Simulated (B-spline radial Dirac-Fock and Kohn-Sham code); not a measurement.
Cf⁺: K-LL lines in intermediate coupling

System: Cf⁺, [Rn] 5f11 (an excited configuration).

The run's input, task.json:

```json
{"items": [{
  "Z": 98,
  "q": 1,
  "cfg": [[1, 0, 2], [2, 0, 2], [2, 1, 6], [3, 0, 2], [3, 1, 6], [3, 2, 10], [4, 0, 2], [4, 1, 6], [4, 2, 10], [4, 3, 14], [5, 0, 2], [5, 1, 6], [5, 2, 10], [5, 3, 11], [6, 0, 2], [6, 1, 6]],
  "A": 251,
  "rrms": 5.8435,
  "do": ["binding", "quiet", "double"]
}]}
```

Run with: `python xray_run.py task.json out`

The computed values come from a radial B-spline solver: Dirac-Fock ΔSCF + Breit + QED. The two-hole levels come from diagonalising the Coulomb interaction among the jj configurations; intensities are independent-particle Coulomb rates. Kinetic energies are from the vacuum level. The model has no electron correlation. Open outer shells are spectators and are not coupled to the holes. The rates lack the Breit term, which in heavy atoms raises K-L1L1 and K-L1L2. Labels follow the leading weight; the literature often keeps the label of the LS limit.

```tsv
kinetic energy (eV)	J	leading jj holes (weight)	leading LS term (weight)
82531.1	0	L1L1 (1.00)	¹S0 (1.00)
83442.0	1	L1L2 (1.00)	³P1 (0.65)
83500.6	0	L1L2 (1.00)	³P0 (1.00)
84238.4	0	L2L2 (1.00)	³P0 (0.66)
88635.4	1	L1L3 (1.00)	¹P1 (0.65)
88755.1	2	L1L3 (1.00)	³P2 (1.00)
89539.1	2	L2L3 (1.00)	¹D2 (0.67)
89573.1	1	L2L3 (1.00)	³P1 (1.00)
94728.7	0	L3L3 (1.00)	¹S0 (0.66)
94799.6	2	L3L3 (1.00)	³P2 (0.67)
```

The intensity is shared as follows: 89539.1 eV 28.4 %, 83442.0 eV 25.5 %, 82531.1 eV 17.4 %, 88635.4 eV 9.9 %, 94799.6 eV 7.5 %, 83500.6 eV 5.0 %, 88755.1 eV 3.2 %, 84238.4 eV 2.3 %, 94728.7 eV 0.7 %, 89573.1 eV 0.2 %.

The strongest line, by its leading LS label ¹D2, lies at 89539.1 eV. The mean weight of the leading component is 1.00 in jj and 0.80 in LS coupling, so jj labels describe these levels better.
